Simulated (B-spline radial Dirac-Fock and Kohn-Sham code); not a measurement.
## 3d5/2 emission of Th⁶⁺

System: the Th⁶⁺ ion in the configuration [Xe] 4f14 5d10 6s2 6p4.

Method: one-electron (LDA, Dirac) transition rates at Dirac-Fock energies. Computed with an atomic code on a B-spline grid.

```
 line  multipole  energy (eV)  width (meV)  share (%)
  Mζ1         E1       2361.2         4.01       2.81
  Mα2         E1       2990.1         6.68       4.68
  Mα1         E1       2999.3          131       91.7
M5-O3         E1            –        0.914      0.640
M5-P3         E1       3327.2        0.134     0.0939
```

The listed lines hold 100.0 % of the radiative rate. A dash stands for an energy that rests on an unreliable hole state. The radiative width is 0.143 eV in the length form and 0.143 eV in the velocity form; the two differ because the transition energies are not eigenvalue differences of the potential that gave the orbitals.
